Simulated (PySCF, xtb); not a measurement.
C2H4ClFOSi, SMILES O=C(C)[Si@@H](F)Cl. One conformer was computed; it need not be the lowest.

Harmonic wavenumbers (cm⁻¹) from xtb 6.7.1 with GFN2-xTB at its own minimum, in rising order: 23, 97, 124, 137, 182, 315, 385, 449, 527, 615, 633, 651, 799, 951, 967, 1129, 1357, 1440, 1444, 1734, 2413, 3013, 3024, 3044.

Task: What does PBE-D3(BJ)/def2-SVP in PySCF give at its own minimum? (Estimate from the structure and the level; the computed values follow.)

Result: 24, 94, 128, 146, 217, 320, 382, 458, 543, 618, 749, 776, 877, 909, 942, 1127, 1297, 1371, 1376, 1728, 2227, 2962, 3047, 3096. Paired by order, the mean absolute difference is 41 cm⁻¹ and the zero-point energies are 36.4 and 36.3 kcal/mol.
